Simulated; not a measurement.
Reactions of C₃H₇AlOSi (`C#C[SiH](O)[AlH][CH3]`).

Gas-phase electronic energies from the program, PBE0-D4/def2-TZVP geometries. CBS: MP2 limit from def2 TZ/QZ plus the TZ coupled-cluster correction, frozen cores. This one scheme is used for every species. Each species was taken in one conformer, which may not be the lowest.

| reaction | HF/CBS(def2) (kJ/mol) |
| --- | --- |
| `C#C[SiH](O)[AlH][CH3]` + `N=C=O` → `[CH3][AlH][N]=C=O` + `C#C[SiH2]O` | -191 |
| `C#C[SiH](O)[AlH][CH3]` + HCl → `[CH3][AlH][Cl]` + `C#C[SiH2]O` | -205 |
| `C#C[SiH](O)[AlH][CH3]` + `C#CO` → `C#C[O][AlH][CH3]` + `C#C[SiH2]O` | -192 |
| `C#C[SiH](O)[AlH][CH3]` + H₂S → `[CH3][AlH][SH]` + `C#C[SiH2]O` | -144 |

Task: Give the CCSD(T)/CBS values in the same order. (Estimate.)

Result: The calculation gave: -163, -182, -172, -132 kJ/mol.

Largest T1 diagnostic: 0.018, for `N=C=O`.

Wall times of runs on species here: PBE0-D4/def2-TZVP vibrational analysis (9 runs), 1.5 s to 3.7 min each. They ran on 2 to 4 threads of Arm Neoverse V1 or Arm Neoverse V2 (where recorded). Some shared hosts; development build.
